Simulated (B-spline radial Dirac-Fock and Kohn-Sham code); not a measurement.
**X-ray form factors of californium in several charge states**

Method: relativistic Hartree-Fock (Dirac-Fock) wave functions, averaged over the configuration. Computed with a radial atomic solver.

Configurations: Cf⁵⁵⁺ [Kr] 4d7; Cf⁵⁶⁺ [Kr] 4d6; Cf⁵⁷⁺ [Kr] 4d5; Cf⁵⁹⁺ [Kr] 4d3; Cf⁶¹⁺ [Kr] 4d1. The first column is f₀ of Cf⁵⁵⁺, the others are differences from it.

```tsv
s (Å⁻¹)	Cf⁵⁵⁺	Δ Cf⁵⁶⁺	Δ Cf⁵⁷⁺	Δ Cf⁵⁹⁺	Δ Cf⁶¹⁺
0	43.000	-1.000	-2.000	-4.000	-6.000
0.05	42.968	-0.998	-1.996	-3.992	-5.989
0.1	42.871	-0.992	-1.985	-3.970	-5.956
0.15	42.711	-0.983	-1.966	-3.932	-5.901
0.2	42.489	-0.969	-1.939	-3.881	-5.824
0.25	42.205	-0.952	-1.906	-3.815	-5.727
0.3	41.863	-0.932	-1.865	-3.736	-5.611
0.35	41.465	-0.909	-1.819	-3.644	-5.476
0.4	41.013	-0.882	-1.766	-3.541	-5.323
0.45	40.510	-0.853	-1.708	-3.427	-5.155
0.5	39.961	-0.821	-1.645	-3.303	-4.972
0.6	38.735	-0.751	-1.507	-3.030	-4.570
0.7	37.368	-0.675	-1.356	-2.733	-4.130
0.8	35.893	-0.596	-1.198	-2.420	-3.666
0.9	34.343	-0.515	-1.037	-2.102	-3.194
1	32.752	-0.435	-0.878	-1.787	-2.725
1.1	31.151	-0.359	-0.726	-1.484	-2.272
1.2	29.567	-0.288	-0.583	-1.199	-1.846
1.4	26.545	-0.165	-0.338	-0.705	-1.103
1.6	23.826	-0.074	-0.154	-0.333	-0.537
```
